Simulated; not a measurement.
Relaxation of cis-HfMe2(amdMe)2 (C₁₀H₂₄HfN₄) with RKS PBE-D4/def2-SVP.

```sh
$ dft run in.yaml --threads 2 --pin off --events-out ev --progress --plain --max-ram 20480MiB --backend cuda --devices 0, --max-vram 18GiB
```

```yaml
crystal:
  periodic: [false, false, false]
  atoms:
    - {symbol: Hf, position_ang: [0.820420, 0.002820, 0.848720]}
    - {symbol: C, position_ang: [0.609230, -0.368520, 3.059770]}
    - {symbol: H, position_ang: [-0.317360, -0.911810, 3.281330]}
    - {symbol: H, position_ang: [0.555740, 0.570160, 3.624660]}
    - {symbol: H, position_ang: [1.424130, -0.948590, 3.508720]}
    - {symbol: C, position_ang: [3.037070, 0.384590, 0.725970]}
    - {symbol: H, position_ang: [3.608750, -0.551270, 0.687990]}
    - {symbol: H, position_ang: [3.452860, 0.961300, 1.560570]}
    - {symbol: H, position_ang: [3.291000, 0.934810, -0.188720]}
    - {symbol: N, position_ang: [-1.402690, 0.476730, 0.620070]}
    - {symbol: C, position_ang: [-2.752020, -0.034170, 0.517410]}
    - {symbol: C, position_ang: [-1.160970, 1.755420, 0.386810]}
    - {symbol: C, position_ang: [-2.262060, 2.723290, 0.018290]}
    - {symbol: N, position_ang: [0.107100, 2.122400, 0.525690]}
    - {symbol: C, position_ang: [0.497610, 3.506970, 0.352380]}
    - {symbol: H, position_ang: [-3.451830, 0.510440, 1.163670]}
    - {symbol: H, position_ang: [-2.740370, -1.078780, 0.829590]}
    - {symbol: H, position_ang: [-3.136580, 0.008030, -0.511270]}
    - {symbol: H, position_ang: [-2.800420, 3.021330, 0.918130]}
    - {symbol: H, position_ang: [-2.969360, 2.250820, -0.659920]}
    - {symbol: H, position_ang: [-1.864880, 3.613900, -0.458660]}
    - {symbol: H, position_ang: [1.557860, 3.585260, 0.593610]}
    - {symbol: H, position_ang: [-0.055340, 4.179700, 1.019320]}
    - {symbol: H, position_ang: [0.359090, 3.854620, -0.680330]}
    - {symbol: N, position_ang: [0.542320, -2.120010, 0.129020]}
    - {symbol: C, position_ang: [0.308730, -3.499060, 0.504800]}
    - {symbol: C, position_ang: [0.482970, -1.761070, -1.148210]}
    - {symbol: C, position_ang: [0.198810, -2.765370, -2.241600]}
    - {symbol: N, position_ang: [0.683200, -0.475430, -1.378510]}
    - {symbol: C, position_ang: [0.583360, 0.056870, -2.720660]}
    - {symbol: H, position_ang: [-0.657360, -3.871110, 0.140740]}
    - {symbol: H, position_ang: [0.310890, -3.554180, 1.593330]}
    - {symbol: H, position_ang: [1.094400, -4.169500, 0.131060]}
    - {symbol: H, position_ang: [-0.872130, -2.962000, -2.289070]}
    - {symbol: H, position_ang: [0.707960, -3.703470, -2.032940]}
    - {symbol: H, position_ang: [0.527830, -2.399090, -3.209140]}
    - {symbol: H, position_ang: [0.684120, 1.140960, -2.656710]}
    - {symbol: H, position_ang: [-0.383250, -0.169940, -3.188720]}
    - {symbol: H, position_ang: [1.381140, -0.317050, -3.377180]}
basis:
  gaussian: {orbitals: def2-SVP}
hamiltonian: {xc: pbe, dispersion: d4}
scf: {lower_state_search: "off"}
output: {orbitals: {seedname: orbitals}}
relax: {f_tol: 0.03, max_steps: 70}
```

It took 2.8 min on 2 threads of AMD EPYC 7R13 on a shared host and a share (18 GiB) of an NVIDIA H100 80GB HBM3.

Positions (Å) and forces (eV/Å) at steps 1, 2, 3, 4, 5, 6, 7 of 41:

```xyz
39
step=1 energy=-17998.0530 eV
Hf    0.820    0.003    0.849    0.194   -0.002    0.211
C     0.609   -0.369    3.060    0.015   -0.269   -0.500
H    -0.317   -0.912    3.281   -0.490   -0.286    0.157
H     0.556    0.570    3.625   -0.014    0.567    0.239
H     1.424   -0.949    3.509    0.465   -0.300    0.220
C     3.037    0.385    0.726   -0.495    0.255   -0.009
H     3.609   -0.551    0.688    0.232   -0.553   -0.007
H     3.453    0.961    1.561    0.201    0.301    0.476
H     3.291    0.935   -0.189    0.167    0.282   -0.467
N    -1.403    0.477    0.620   -0.478   -0.239   -0.011
C    -2.752   -0.034    0.517    0.884    0.036    0.088
C    -1.161    1.755    0.387   -1.061    0.480   -0.105
C    -2.262    2.723    0.018    0.554   -0.364    0.019
N     0.107    2.122    0.526    0.858    0.086    0.080
C     0.498    3.507    0.352    0.123   -0.859    0.094
H    -3.452    0.510    1.164   -0.390    0.193    0.303
H    -2.740   -1.079    0.830   -0.137   -0.578    0.146
H    -3.137    0.008   -0.511   -0.263   -0.029   -0.482
H    -2.800    3.021    0.918   -0.379    0.205    0.512
H    -2.969    2.251   -0.660   -0.460   -0.235   -0.359
H    -1.865    3.614   -0.459    0.171    0.569   -0.256
H     1.558    3.585    0.594    0.562    0.187    0.091
H    -0.055    4.180    1.019   -0.216    0.355    0.311
H     0.359    3.855   -0.680   -0.025    0.237   -0.479
N     0.542   -2.120    0.129    0.011   -0.056    0.883
C     0.309   -3.499    0.505    0.144    0.838    0.128
C     0.483   -1.761   -1.148    0.001   -0.498   -1.059
C     0.199   -2.765   -2.242    0.235    0.445    0.431
N     0.683   -0.475   -1.379   -0.040    0.232   -0.505
C     0.583    0.057   -2.721    0.109   -0.070    0.865
H    -0.657   -3.871    0.141   -0.460   -0.243   -0.111
H     0.311   -3.554    1.593   -0.028   -0.175    0.579
H     1.094   -4.170    0.131    0.349   -0.354   -0.138
H    -0.872   -2.962   -2.289   -0.655   -0.182   -0.066
H     0.708   -3.703   -2.033    0.234   -0.588    0.078
H     0.528   -2.399   -3.209    0.141    0.182   -0.594
H     0.684    1.141   -2.657    0.043    0.595   -0.109
H    -0.383   -0.170   -3.189   -0.449   -0.045   -0.296
H     1.381   -0.317   -3.377    0.346   -0.120   -0.356
39
step=2 energy=-17998.3840 eV
Hf    0.806    0.003    0.835   -0.101   -0.009   -0.086
C     0.603   -0.545    3.040    0.041   -0.114   -0.391
H    -0.315   -1.097    3.338   -0.019   -0.007   -0.041
H     0.566    0.435    3.565   -0.009    0.166    0.135
H     1.467   -1.093    3.472    0.093   -0.044    0.036
C     3.015    0.561    0.728   -0.380    0.106    0.024
H     3.545   -0.417    0.709    0.131   -0.158   -0.002
H     3.411    1.108    1.610    0.033    0.047    0.099
H     3.346    1.116   -0.177   -0.043    0.006   -0.016
N    -1.454    0.505    0.602    0.008    0.010    0.099
C    -2.787   -0.048    0.502    0.468    0.091    0.072
C    -1.202    1.796    0.397   -0.357    0.137   -0.316
C    -2.282    2.791    0.028    0.247   -0.166    0.110
N     0.100    2.112    0.511    0.227    0.158    0.149
C     0.584    3.471    0.345   -0.090   -0.443    0.096
H    -3.510    0.466    1.169   -0.137    0.042    0.081
H    -2.757   -1.110    0.798   -0.023   -0.154    0.034
H    -3.194   -0.003   -0.530   -0.096   -0.005   -0.157
H    -2.830    3.097    0.936   -0.133    0.080    0.140
H    -3.010    2.333   -0.660   -0.136   -0.075   -0.096
H    -1.869    3.693   -0.445    0.074    0.177   -0.056
H     1.664    3.498    0.569    0.118   -0.008    0.009
H     0.081    4.181    1.034   -0.016    0.106    0.062
H     0.448    3.851   -0.689    0.006    0.079   -0.148
N     0.536   -2.109    0.121    0.091   -0.140    0.254
C     0.310   -3.464    0.591    0.119    0.441   -0.085
C     0.497   -1.800   -1.188   -0.223   -0.161   -0.398
C     0.208   -2.827   -2.262    0.151    0.203    0.216
N     0.670   -0.504   -1.431    0.037    0.003    0.014
C     0.575    0.067   -2.758    0.093   -0.099    0.460
H    -0.664   -3.875    0.252   -0.137   -0.075   -0.011
H     0.313   -3.470    1.694   -0.003    0.011    0.129
H     1.102   -4.164    0.253    0.086   -0.120   -0.016
H    -0.876   -3.035   -2.300   -0.188   -0.059   -0.002
H     0.722   -3.776   -2.045    0.064   -0.196    0.033
H     0.524   -2.474   -3.253    0.034    0.052   -0.175
H     0.672    1.163   -2.680    0.013    0.162   -0.015
H    -0.396   -0.149   -3.249   -0.144   -0.013   -0.107
H     1.383   -0.287   -3.432    0.098   -0.030   -0.136
39
step=3 energy=-17998.4649 eV
Hf    0.758    0.002    0.787   -0.002   -0.003    0.005
C     0.653   -0.628    2.960   -0.038   -0.021    0.062
H    -0.245   -1.238    3.228    0.113    0.069   -0.009
H     0.575    0.328    3.548    0.005   -0.166   -0.091
H     1.549   -1.162    3.361   -0.106    0.053   -0.075
C     2.930    0.644    0.787    0.058    0.019   -0.030
H     3.525   -0.309    0.734   -0.091    0.164    0.004
H     3.292    1.180    1.698   -0.073   -0.054   -0.107
H     3.232    1.254   -0.099   -0.012   -0.065    0.108
N    -1.486    0.548    0.601    0.011   -0.073    0.004
C    -2.802   -0.034    0.500    0.088    0.053   -0.002
C    -1.227    1.837    0.376    0.097    0.197    0.152
C    -2.293    2.855    0.034    0.053   -0.060   -0.056
N     0.086    2.123    0.520   -0.105    0.274   -0.087
C     0.634    3.455    0.351   -0.094   -0.129    0.033
H    -3.549    0.464    1.165    0.026   -0.029   -0.036
H    -2.756   -1.101    0.801    0.006    0.064   -0.017
H    -3.215   -0.004   -0.539   -0.002    0.000    0.044
H    -2.845    3.154    0.953    0.046   -0.032   -0.044
H    -3.037    2.418   -0.664    0.034    0.043    0.040
H    -1.868    3.770   -0.422   -0.013   -0.052    0.034
H     1.721    3.435    0.577   -0.117   -0.034   -0.020
H     0.164    4.203    1.036    0.062   -0.060   -0.062
H     0.522    3.844   -0.691    0.014   -0.006    0.048
N     0.553   -2.121    0.108   -0.103   -0.257   -0.100
C     0.335   -3.451    0.642    0.005    0.136   -0.085
C     0.478   -1.841   -1.213    0.164   -0.179    0.094
C     0.199   -2.886   -2.270   -0.058    0.060    0.045
N     0.672   -0.546   -1.463   -0.019    0.069    0.017
C     0.587    0.051   -2.774   -0.003   -0.051    0.092
H    -0.656   -3.879    0.348    0.072    0.020    0.038
H     0.365   -3.411    1.751    0.010    0.026   -0.122
H     1.116   -4.180    0.314   -0.047    0.038    0.030
H    -0.891   -3.108   -2.300    0.061   -0.013   -0.005
H     0.721   -3.837   -2.043   -0.028    0.057    0.014
H     0.505   -2.541   -3.277   -0.027   -0.015    0.063
H     0.703    1.151   -2.680   -0.002   -0.066    0.001
H    -0.393   -0.134   -3.276    0.050    0.015    0.004
H     1.389   -0.301   -3.467   -0.036    0.010    0.016
39
step=4 energy=-17998.5000 eV
Hf    0.732    0.002    0.763   -0.148   -0.004   -0.153
C     0.636   -0.741    2.892    0.024    0.082    0.173
H    -0.246   -1.370    3.161    0.093    0.058   -0.059
H     0.563    0.188    3.522    0.022   -0.162   -0.082
H     1.548   -1.281    3.246   -0.093    0.048   -0.044
C     2.859    0.756    0.778    0.169   -0.082    0.043
H     3.498   -0.169    0.736   -0.082    0.160    0.021
H     3.168    1.300    1.705   -0.043   -0.053   -0.100
H     3.166    1.385   -0.092   -0.061   -0.055    0.087
N    -1.491    0.587    0.617    0.072   -0.137    0.053
C    -2.802    0.003    0.509   -0.044   -0.001    0.005
C    -1.228    1.877    0.404    0.321    0.205   -0.070
C    -2.282    2.900    0.051   -0.031   -0.004    0.008
N     0.089    2.146    0.529   -0.287    0.218   -0.022
C     0.658    3.462    0.346   -0.035   -0.020    0.044
H    -3.554    0.488    1.179    0.049   -0.027   -0.040
H    -2.752   -1.068    0.797    0.003    0.073   -0.016
H    -3.218    0.041   -0.530    0.023    0.008    0.059
H    -2.838    3.202    0.967    0.038   -0.021   -0.062
H    -3.027    2.470   -0.651    0.058    0.038    0.051
H    -1.847    3.813   -0.401   -0.019   -0.074    0.042
H     1.747    3.416    0.554   -0.111   -0.002   -0.021
H     0.219    4.224    1.037    0.047   -0.061   -0.064
H     0.540    3.854   -0.695    0.002   -0.021    0.057
N     0.567   -2.143    0.112   -0.014   -0.207   -0.278
C     0.349   -3.461    0.663    0.001    0.028   -0.027
C     0.502   -1.879   -1.212   -0.058   -0.197    0.307
C     0.199   -2.927   -2.255   -0.001    0.004   -0.034
N     0.690   -0.584   -1.466    0.036    0.136    0.076
C     0.607    0.013   -2.774   -0.006    0.006   -0.041
H    -0.643   -3.896    0.383    0.074    0.029    0.024
H     0.383   -3.399    1.771    0.004   -0.004   -0.110
H     1.130   -4.197    0.349   -0.051    0.043    0.020
H    -0.892   -3.147   -2.270    0.086    0.019    0.017
H     0.719   -3.880   -2.026   -0.029    0.068   -0.009
H     0.493   -2.591   -3.270   -0.024   -0.035    0.075
H     0.725    1.113   -2.680   -0.001   -0.076   -0.002
H    -0.374   -0.167   -3.281    0.059    0.009    0.029
H     1.408   -0.339   -3.470   -0.044    0.010    0.042
39
step=5 energy=-17998.5301 eV
Hf    0.692    0.002    0.722   -0.041   -0.007   -0.053
C     0.649   -0.805    2.830    0.065    0.109    0.152
H    -0.224   -1.449    3.081   -0.004   -0.008   -0.032
H     0.589    0.081    3.518    0.030   -0.116   -0.104
H     1.566   -1.369    3.129   -0.075    0.053   -0.046
C     2.796    0.817    0.801    0.156   -0.101    0.095
H     3.490   -0.066    0.781   -0.112    0.118    0.029
H     3.041    1.384    1.733   -0.046   -0.066   -0.100
H     3.090    1.459   -0.059   -0.030    0.010   -0.004
N    -1.493    0.637    0.632    0.081   -0.181    0.061
C    -2.804    0.057    0.525   -0.104   -0.029   -0.008
C    -1.228    1.930    0.419    0.363    0.212   -0.116
C    -2.278    2.950    0.063   -0.061    0.014    0.034
N     0.084    2.194    0.540   -0.284   -0.021   -0.004
C     0.655    3.502    0.348    0.029    0.029    0.022
H    -3.553    0.536    1.200    0.027   -0.005   -0.007
H    -2.754   -1.015    0.805   -0.005    0.019   -0.003
H    -3.225    0.102   -0.510    0.014    0.007    0.026
H    -2.836    3.248    0.977    0.000    0.002   -0.022
H    -3.020    2.526   -0.644    0.023    0.011    0.015
H    -1.838    3.863   -0.380   -0.009   -0.026    0.016
H     1.744    3.446    0.545   -0.021    0.025   -0.008
H     0.233    4.268    1.041    0.010   -0.019   -0.020
H     0.531    3.892   -0.691   -0.007   -0.002    0.016
N     0.585   -2.188    0.108    0.010    0.029   -0.279
C     0.371   -3.501    0.660   -0.003   -0.025    0.030
C     0.518   -1.928   -1.210   -0.109   -0.215    0.341
C     0.199   -2.974   -2.247    0.027   -0.006   -0.066
N     0.707   -0.632   -1.468    0.046    0.184    0.088
C     0.629   -0.040   -2.776   -0.006    0.031   -0.103
H    -0.622   -3.936    0.393    0.015    0.003    0.001
H     0.417   -3.435    1.764    0.001   -0.027   -0.010
H     1.147   -4.238    0.342   -0.012    0.010   -0.005
H    -0.890   -3.195   -2.246    0.038    0.017    0.019
H     0.721   -3.925   -2.020   -0.004    0.016   -0.015
H     0.479   -2.643   -3.265   -0.010   -0.026    0.025
H     0.757    1.058   -2.686    0.004   -0.019   -0.007
H    -0.351   -0.212   -3.285    0.018    0.001    0.017
H     1.426   -0.401   -3.470   -0.012   -0.001    0.026
39
step=6 energy=-17998.5411 eV
Hf    0.673    0.001    0.700    0.040    0.013    0.049
C     0.650   -0.820    2.801    0.072    0.038    0.092
H    -0.228   -1.455    3.052   -0.024   -0.019   -0.009
H     0.625    0.049    3.507    0.016   -0.056   -0.061
H     1.563   -1.408    3.056   -0.057    0.043   -0.016
C     2.767    0.830    0.811    0.099   -0.037    0.100
H     3.477   -0.037    0.835   -0.069    0.064    0.016
H     2.963    1.424    1.737   -0.017   -0.058   -0.083
H     3.071    1.462   -0.052   -0.010    0.019   -0.020
N    -1.485    0.653    0.627   -0.004   -0.057    0.009
C    -2.801    0.082    0.535   -0.051   -0.003   -0.014
C    -1.219    1.950    0.410    0.116    0.107    0.002
C    -2.276    2.969    0.073   -0.035    0.001    0.004
N     0.086    2.216    0.530   -0.112   -0.055   -0.018
C     0.652    3.526    0.347    0.032    0.016   -0.008
H    -3.536    0.563    1.223    0.005    0.007    0.013
H    -2.756   -0.990    0.810    0.000   -0.014    0.004
H    -3.236    0.135   -0.493    0.002    0.003    0.002
H    -2.831    3.255    0.992   -0.010    0.001    0.010
H    -3.018    2.552   -0.635   -0.009   -0.005   -0.012
H    -1.841    3.887   -0.361    0.000    0.015   -0.005
H     1.740    3.475    0.535    0.026    0.013    0.001
H     0.231    4.285    1.047   -0.011    0.006    0.013
H     0.519    3.925   -0.688   -0.006    0.005   -0.007
N     0.583   -2.210    0.108   -0.011    0.054   -0.112
C     0.379   -3.524    0.655    0.000   -0.016    0.031
C     0.514   -1.948   -1.203    0.009   -0.114    0.099
C     0.208   -2.993   -2.244   -0.002    0.008   -0.039
N     0.705   -0.647   -1.462    0.004    0.055   -0.001
C     0.637   -0.063   -2.775    0.002    0.006   -0.053
H    -0.614   -3.962    0.395   -0.018   -0.006   -0.007
H     0.435   -3.468    1.758    0.001   -0.013    0.032
H     1.153   -4.257    0.325    0.011   -0.007   -0.014
H    -0.878   -3.225   -2.239   -0.007   -0.005    0.004
H     0.740   -3.938   -2.020    0.013   -0.013   -0.003
H     0.482   -2.659   -3.261    0.000   -0.001   -0.008
H     0.774    1.033   -2.692    0.005    0.013    0.001
H    -0.340   -0.231   -3.287   -0.010   -0.001    0.004
H     1.435   -0.435   -3.461    0.007   -0.007    0.005
39
step=7 energy=-17998.5430 eV
Hf    0.670    0.001    0.696   -0.008    0.013   -0.021
C     0.651   -0.812    2.795    0.050    0.007    0.060
H    -0.226   -1.446    3.055   -0.020   -0.012   -0.001
H     0.625    0.070    3.483    0.010   -0.031   -0.013
H     1.566   -1.392    3.056   -0.035    0.026   -0.003
C     2.763    0.824    0.815    0.062   -0.016    0.067
H     3.461   -0.050    0.840   -0.026    0.038    0.011
H     2.958    1.413    1.743   -0.005   -0.035   -0.049
H     3.074    1.456   -0.046   -0.003    0.011   -0.017
N    -1.488    0.656    0.629   -0.003   -0.039    0.006
C    -2.807    0.088    0.543   -0.013    0.000   -0.012
C    -1.222    1.954    0.413    0.093    0.062   -0.007
C    -2.282    2.974    0.081   -0.021    0.003    0.011
N     0.083    2.218    0.527   -0.088   -0.051   -0.010
C     0.651    3.528    0.349    0.016    0.010   -0.006
H    -3.536    0.567    1.238    0.000    0.007    0.006
H    -2.761   -0.986    0.814   -0.004   -0.011    0.003
H    -3.247    0.145   -0.483   -0.007    0.005    0.005
H    -2.839    3.251    1.000   -0.009    0.000    0.006
H    -3.021    2.559   -0.632   -0.001   -0.004   -0.006
H    -1.847    3.895   -0.346   -0.003    0.011   -0.002
H     1.740    3.474    0.534    0.025    0.010    0.000
H     0.234    4.283    1.055   -0.008    0.006    0.008
H     0.515    3.932   -0.684   -0.004    0.010   -0.008
N     0.583   -2.213    0.104   -0.008    0.056   -0.088
C     0.379   -3.527    0.653    0.001   -0.009    0.013
C     0.518   -1.954   -1.208    0.010   -0.066    0.082
C     0.215   -3.000   -2.249   -0.003    0.005   -0.024
N     0.709   -0.652   -1.468   -0.003    0.038    0.000
C     0.644   -0.070   -2.783    0.000   -0.004   -0.016
H    -0.615   -3.964    0.394   -0.012   -0.010   -0.004
H     0.436   -3.469    1.756    0.001   -0.011    0.027
H     1.153   -4.259    0.323    0.004   -0.010   -0.009
H    -0.869   -3.238   -2.241   -0.002   -0.006    0.002
H     0.754   -3.941   -2.027    0.010   -0.011   -0.002
H     0.484   -2.663   -3.267    0.000    0.001   -0.002
H     0.785    1.026   -2.701    0.004    0.012   -0.003
H    -0.334   -0.236   -3.294    0.000    0.000   -0.002
H     1.443   -0.446   -3.466    0.000   -0.005   -0.001
```

In the def2 sets Hf takes a core potential; there is no spin–orbit coupling. The relaxation made no stability test and no search for a lower SCF solution.
